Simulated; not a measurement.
Program: an electronic-structure code. Geometries: PBE0-D4/def2-TZVP. ΔE: electronic, gas phase. CBS: MP2 limit from def2 TZ/QZ plus the TZ coupled-cluster correction, frozen cores. Functionals use def2-TZVPP. def2 core potentials past Kr. For Sn outer-core shells are correlated without core-valence functions, which leaves a few kJ/mol of doubt a bond.

Consider the redistribution: `[SiH3][SiH]1OC[SiH2]1` + `[NH2][SnH3]` → `C1O[SiH2][SiH2]1` + `[SiH3][NH][SnH3]`.

`[SiH3][SiH]1OC[SiH2]1`:

Cartesian coordinates in Å:
```
Si 1.265 -0.213 2.103
Si -0.303 -0.725 0.440
O 0.400 -1.040 -1.052
C -0.131 -0.068 -1.979
Si -1.288 0.958 -0.828
H 0.535 0.151 3.350
H 2.098 0.946 1.683
H 2.159 -1.367 2.393
H -1.155 -1.860 0.904
H -0.655 -0.583 -2.789
H 0.689 0.507 -2.418
H -2.733 0.919 -1.178
H -0.879 2.375 -0.630
```

`[NH2][SnH3]`:

Cartesian coordinates in Å:
```
N 0.958 -0.314 0.796
Sn -0.535 0.359 -0.407
H 0.640 -0.989 1.480
H 1.716 -0.745 0.281
H -1.685 1.071 0.630
H 0.183 1.501 -1.448
H -1.278 -0.882 -1.332
```

`C1O[SiH2][SiH2]1`:

Z-matrix (Å, degrees):
```
C
Si 1 1.927
O 1 1.445 2 101.1
H 1 1.094 2 114.2 3 -117.5
H 1 1.094 2 114.2 3 117.5
Si 2 2.323 1 71.7 3 0.0
H 2 1.488 1 115.1 3 116.0
H 2 1.488 1 115.1 3 -116.0
H 6 1.489 2 120.8 1 110.2
H 6 1.489 2 120.8 1 -110.3
```

`[SiH3][NH][SnH3]`:

Cartesian coordinates in Å:
```
Si 0.590 -1.489 0.391
N -0.149 -0.329 -0.630
Sn -0.564 1.600 -0.173
H -0.167 -2.773 0.435
H 0.616 -0.895 1.757
H 1.991 -1.829 0.008
H -0.286 -0.567 -1.600
H -1.482 2.196 -1.481
H 0.890 2.481 0.005
H -1.440 1.604 1.289
```

```
       level  ΔE (kJ/mol)
     ωB97X-V        -53.6
      B2PLYP        -57.0
     r2SCAN0        -51.4
MP2/def2-SVP        -64.0
```

(1) What does CCSD(T)/CBS give? (Estimate.)

(2) What do rigid-rotor, harmonic-oscillator terms from PBE0-D4/def2-TZVP frequencies (298.15 K, 1 bar) make of the CCSD(T)/CBS value? (Estimate.)

Largest T1 diagnostic among the species: 0.014.

Answers

(1) The calculation gave: -56.6 kJ/mol. The listed levels differ from it by 3.0, -0.4, 5.2, -7.4 kJ/mol.

(2) The program gave: ΔZPE = -4.0 kJ/mol, ΔH = -61.8 kJ/mol, ΔS = 7 J/(mol·K), ΔG = -63.9 kJ/mol. Modes under 50 cm⁻¹ make the entropy rough.

From PBE to PBE0 (25 % exact exchange), in def2-TZVPP and without D4, ΔE moves by −9.0 kJ/mol. In def2-TZVPP, CCSD(T) changes the Hartree–Fock value by +19.4 kJ/mol (the triples alone add +3.1 kJ/mol) and MP2 changes it by +11.6 kJ/mol.

CCSD(T)/CBS has its own doubt, a few kJ/mol and more with outer-core shells, so smaller differences from it don't rank the levels.

Wall-clock times of runs on species here (7 to 13 atoms): PBE0-D4/def2-TZVPP single point (4 runs), 1.9 to 7 s each; CCSD(T)/def2-SVP single point (4 runs), 1.6 to 7.5 s each; wB97X-V/def2-TZVPP single point (4 runs), 6.5 to 14 s each; PBE0-D4/def2-TZVP relaxation (4 runs), 12 s to 1.9 min each; PBE0-D4/def2-TZVP vibrational analysis (4 runs), 56 s to 3.2 min each; CCSD(T)/def2-TZVPP single point (4 runs), 31 s to 4.7 min each. They ran on 2 to 4 threads of Arm Neoverse V1 (where recorded). Some hosts were shared, so the times are rough. The program was a development build.
